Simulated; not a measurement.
Molecular dynamics of FGe2H5

input.yaml

```yaml
crystal:
  periodic: [false, false, false]
  atoms:
    - { symbol: Ge, position_ang: [-0.01573, -0.08673, 0.026529] }
    - { symbol: F, position_ang: [0.474765, -0.242528, 1.700375] }
    - { symbol: H, position_ang: [1.222402, 0.23354, -0.679461] }
    - { symbol: H, position_ang: [-1.115135, 0.990483, -0.001968] }
    - { symbol: Ge, position_ang: [-1.089762, -2.107269, -0.7105] }
    - { symbol: H, position_ang: [-2.387963, -2.339201, 0.012489] }
    - { symbol: H, position_ang: [-1.196368, -1.983548, -2.213291] }
    - { symbol: H, position_ang: [-0.198878, -3.351096, -0.271172] }
basis:
  gaussian: { orbitals: def2-SVP }
hamiltonian:
  xc: b3lyp
md:
  timestep: 0.5
  n_steps: 150
  ensemble: nve
  temperature: 200.0
  initial_velocities: maxwell_boltzmann
  seed: 987581
  masses: [{ species: H, mass: 3.016 }]
```

Run as:

```bash
$ dft run input.yaml --threads 2 --pin off --max-ram 3072MiB --backend cpu --events-out ev --progress --plain --runs-dir out
```

It goes on from the last frame of an earlier run, with new velocities.

Output, in part (one step line in 3, the closing report, with atoms numbered from 0):

```
md step     0: t =     0.00 fs  T =   200.0 K  F+E_penalty+E_count = -115821.60534285 eV  E_kin = 0.155112 eV  conserved = -115821.45023085 eV  (24 SCF iters)
md step     3: t =     1.50 fs  T =   138.5 K  F+E_penalty+E_count = -115821.55740277 eV  E_kin = 0.107383 eV  conserved = -115821.45001934 eV  (23 SCF iters)
md step     6: t =     3.00 fs  T =   117.1 K  F+E_penalty+E_count = -115821.54071043 eV  E_kin = 0.090784 eV  conserved = -115821.44992657 eV  (21 SCF iters)
md step     9: t =     4.50 fs  T =   151.0 K  F+E_penalty+E_count = -115821.56718611 eV  E_kin = 0.117122 eV  conserved = -115821.45006407 eV  (22 SCF iters)
md step    12: t =     6.00 fs  T =   216.8 K  F+E_penalty+E_count = -115821.61842913 eV  E_kin = 0.168122 eV  conserved = -115821.45030683 eV  (26 SCF iters)
md step    15: t =     7.50 fs  T =   271.8 K  F+E_penalty+E_count = -115821.66128154 eV  E_kin = 0.210830 eV  conserved = -115821.45045116 eV  (26 SCF iters)
md step    18: t =     9.00 fs  T =   288.5 K  F+E_penalty+E_count = -115821.67414185 eV  E_kin = 0.223715 eV  conserved = -115821.45042713 eV  (26 SCF iters)
md step    21: t =    10.50 fs  T =   267.2 K  F+E_penalty+E_count = -115821.65753415 eV  E_kin = 0.207235 eV  conserved = -115821.45029906 eV  (26 SCF iters)
md step    24: t =    12.00 fs  T =   228.0 K  F+E_penalty+E_count = -115821.62696438 eV  E_kin = 0.176804 eV  conserved = -115821.45016049 eV  (23 SCF iters)
md step    27: t =    13.50 fs  T =   194.1 K  F+E_penalty+E_count = -115821.60061844 eV  E_kin = 0.150547 eV  conserved = -115821.45007184 eV  (23 SCF iters)
md step    30: t =    15.00 fs  T =   181.3 K  F+E_penalty+E_count = -115821.59063978 eV  E_kin = 0.140589 eV  conserved = -115821.45005054 eV  (21 SCF iters)
md step    33: t =    16.50 fs  T =   193.5 K  F+E_penalty+E_count = -115821.60017135 eV  E_kin = 0.150089 eV  conserved = -115821.45008201 eV  (22 SCF iters)
md step    36: t =    18.00 fs  T =   225.5 K  F+E_penalty+E_count = -115821.62502641 eV  E_kin = 0.174888 eV  conserved = -115821.45013810 eV  (21 SCF iters)
md step    39: t =    19.50 fs  T =   267.2 K  F+E_penalty+E_count = -115821.65740993 eV  E_kin = 0.207212 eV  conserved = -115821.45019817 eV  (23 SCF iters)
md step    42: t =    21.00 fs  T =   307.7 K  F+E_penalty+E_count = -115821.68887393 eV  E_kin = 0.238616 eV  conserved = -115821.45025842 eV  (26 SCF iters)
md step    45: t =    22.50 fs  T =   336.2 K  F+E_penalty+E_count = -115821.71104536 eV  E_kin = 0.260721 eV  conserved = -115821.45032472 eV  (26 SCF iters)
md step    48: t =    24.00 fs  T =   341.6 K  F+E_penalty+E_count = -115821.71528147 eV  E_kin = 0.264893 eV  conserved = -115821.45038835 eV  (26 SCF iters)
md step    51: t =    25.50 fs  T =   315.0 K  F+E_penalty+E_count = -115821.69466788 eV  E_kin = 0.244270 eV  conserved = -115821.45039790 eV  (26 SCF iters)
md step    54: t =    27.00 fs  T =   258.4 K  F+E_penalty+E_count = -115821.65069411 eV  E_kin = 0.200402 eV  conserved = -115821.45029162 eV  (26 SCF iters)
md step    57: t =    28.50 fs  T =   193.5 K  F+E_penalty+E_count = -115821.60013108 eV  E_kin = 0.150036 eV  conserved = -115821.45009496 eV  (22 SCF iters)
md step    60: t =    30.00 fs  T =   155.0 K  F+E_penalty+E_count = -115821.57019615 eV  E_kin = 0.120231 eV  conserved = -115821.44996543 eV  (22 SCF iters)
md step    63: t =    31.50 fs  T =   164.7 K  F+E_penalty+E_count = -115821.57780647 eV  E_kin = 0.127763 eV  conserved = -115821.45004348 eV  (22 SCF iters)
md step    66: t =    33.00 fs  T =   209.2 K  F+E_penalty+E_count = -115821.61247850 eV  E_kin = 0.162220 eV  conserved = -115821.45025809 eV  (25 SCF iters)
md step    69: t =    34.50 fs  T =   251.1 K  F+E_penalty+E_count = -115821.64515468 eV  E_kin = 0.194739 eV  conserved = -115821.45041547 eV  (26 SCF iters)
md step    72: t =    36.00 fs  T =   261.1 K  F+E_penalty+E_count = -115821.65293201 eV  E_kin = 0.202515 eV  conserved = -115821.45041674 eV  (26 SCF iters)
md step    75: t =    37.50 fs  T =   235.6 K  F+E_penalty+E_count = -115821.63299609 eV  E_kin = 0.182690 eV  conserved = -115821.45030587 eV  (26 SCF iters)
md step    78: t =    39.00 fs  T =   191.0 K  F+E_penalty+E_count = -115821.59833320 eV  E_kin = 0.148159 eV  conserved = -115821.45017470 eV  (22 SCF iters)
md step    81: t =    40.50 fs  T =   149.4 K  F+E_penalty+E_count = -115821.56594612 eV  E_kin = 0.115860 eV  conserved = -115821.45008637 eV  (22 SCF iters)
md step    84: t =    42.00 fs  T =   126.0 K  F+E_penalty+E_count = -115821.54779383 eV  E_kin = 0.097734 eV  conserved = -115821.45005952 eV  (22 SCF iters)
md step    87: t =    43.50 fs  T =   126.0 K  F+E_penalty+E_count = -115821.54779792 eV  E_kin = 0.097720 eV  conserved = -115821.45007770 eV  (22 SCF iters)
md step    90: t =    45.00 fs  T =   146.4 K  F+E_penalty+E_count = -115821.56369034 eV  E_kin = 0.113577 eV  conserved = -115821.45011321 eV  (23 SCF iters)
md step    93: t =    46.50 fs  T =   181.1 K  F+E_penalty+E_count = -115821.59060286 eV  E_kin = 0.140453 eV  conserved = -115821.45014951 eV  (23 SCF iters)
md step    96: t =    48.00 fs  T =   223.3 K  F+E_penalty+E_count = -115821.62336663 eV  E_kin = 0.173177 eV  conserved = -115821.45019000 eV  (23 SCF iters)
md step    99: t =    49.50 fs  T =   265.4 K  F+E_penalty+E_count = -115821.65610335 eV  E_kin = 0.205850 eV  conserved = -115821.45025334 eV  (26 SCF iters)
md step   102: t =    51.00 fs  T =   296.5 K  F+E_penalty+E_count = -115821.68031913 eV  E_kin = 0.229979 eV  conserved = -115821.45034012 eV  (26 SCF iters)
md step   105: t =    52.50 fs  T =   302.8 K  F+E_penalty+E_count = -115821.68527786 eV  E_kin = 0.234870 eV  conserved = -115821.45040773 eV  (26 SCF iters)
md step   108: t =    54.00 fs  T =   275.7 K  F+E_penalty+E_count = -115821.66421910 eV  E_kin = 0.213845 eV  conserved = -115821.45037430 eV  (25 SCF iters)
md step   111: t =    55.50 fs  T =   224.5 K  F+E_penalty+E_count = -115821.62429584 eV  E_kin = 0.174086 eV  conserved = -115821.45021003 eV  (26 SCF iters)
md step   114: t =    57.00 fs  T =   179.0 K  F+E_penalty+E_count = -115821.58886692 eV  E_kin = 0.138836 eV  conserved = -115821.45003081 eV  (22 SCF iters)
md step   117: t =    58.50 fs  T =   169.8 K  F+E_penalty+E_count = -115821.58169923 eV  E_kin = 0.131682 eV  conserved = -115821.45001700 eV  (21 SCF iters)
md step   120: t =    60.00 fs  T =   199.0 K  F+E_penalty+E_count = -115821.60450457 eV  E_kin = 0.154319 eV  conserved = -115821.45018555 eV  (23 SCF iters)
md step   123: t =    61.50 fs  T =   238.0 K  F+E_penalty+E_count = -115821.63494265 eV  E_kin = 0.184579 eV  conserved = -115821.45036370 eV  (26 SCF iters)
md step   126: t =    63.00 fs  T =   254.9 K  F+E_penalty+E_count = -115821.64811596 eV  E_kin = 0.197707 eV  conserved = -115821.45040894 eV  (26 SCF iters)
md step   129: t =    64.50 fs  T =   238.9 K  F+E_penalty+E_count = -115821.63558815 eV  E_kin = 0.185260 eV  conserved = -115821.45032783 eV  (26 SCF iters)
md step   132: t =    66.00 fs  T =   200.8 K  F+E_penalty+E_count = -115821.60592812 eV  E_kin = 0.155721 eV  conserved = -115821.45020750 eV  (25 SCF iters)
md step   135: t =    67.50 fs  T =   159.8 K  F+E_penalty+E_count = -115821.57406318 eV  E_kin = 0.123943 eV  conserved = -115821.45012039 eV  (22 SCF iters)
md step   138: t =    69.00 fs  T =   131.0 K  F+E_penalty+E_count = -115821.55165974 eV  E_kin = 0.101574 eV  conserved = -115821.45008604 eV  (23 SCF iters)
md step   141: t =    70.50 fs  T =   120.6 K  F+E_penalty+E_count = -115821.54358659 eV  E_kin = 0.093495 eV  conserved = -115821.45009170 eV  (21 SCF iters)
md step   144: t =    72.00 fs  T =   128.0 K  F+E_penalty+E_count = -115821.54939077 eV  E_kin = 0.099279 eV  conserved = -115821.45011164 eV  (21 SCF iters)
md step   147: t =    73.50 fs  T =   150.1 K  F+E_penalty+E_count = -115821.56654632 eV  E_kin = 0.116416 eV  conserved = -115821.45013039 eV  (23 SCF iters)
md step   150: t =    75.00 fs  T =   183.5 K  F+E_penalty+E_count = -115821.59247102 eV  E_kin = 0.142317 eV  conserved = -115821.45015392 eV  (26 SCF iters)
Total energy: -115821.59273302 eV, -4256.3650262431 hartree
Atom 0 at     0.008065    -0.056120     0.056385 Å, force     0.798615    -0.563182    -0.551827 eV/Å
Atom 1 at     0.470783    -0.119863     1.761507 Å, force    -0.170996     0.045589    -0.307302 eV/Å
Atom 2 at     1.439010     0.112361    -0.748663 Å, force    -1.245397     0.033891     0.645200 eV/Å
Atom 3 at    -0.988495     1.129777    -0.117669 Å, force     0.313133    -0.009232     0.076030 eV/Å
Atom 4 at    -1.122519    -2.166894    -0.737609 Å, force     1.140689     0.061125     1.000387 eV/Å
Atom 5 at    -2.345239    -2.568390     0.076366 Å, force    -0.386388     0.128695     0.009359 eV/Å
Atom 6 at    -1.377025    -1.800588    -2.171412 Å, force    -0.350509    -0.019107    -0.734680 eV/Å
Atom 7 at    -0.163295    -3.396939    -0.643245 Å, force    -0.099147     0.322221    -0.137167 eV/Å
Dipole moment:    -0.204003    -0.041091    -0.410336 e Å
```

All steps were run. The conserved energy stayed within 0.039 meV per atom of its start (net change 0.0096 meV per atom), so the integration is sound. A run of 0.075 ps of so small a system gives no equilibrium averages.

The same pairs are bonded in the first frame and the last. Pairs count as bonded within 1.25 times the sum of covalent radii (0.12 Å more for H–H).

Last frame:

```xyz
8
Properties=species:S:1:pos:R:3
Ge 0.008 -0.056 0.056
F 0.471 -0.120 1.762
H 1.439 0.112 -0.749
H -0.989 1.130 -0.118
Ge -1.123 -2.167 -0.738
H -2.345 -2.568 0.076
H -1.377 -1.801 -2.171
H -0.163 -3.397 -0.643
```

Time of the run: 5.1 min on 2 threads of Arm Neoverse V2 (shared host), peak memory 0.24 GiB.
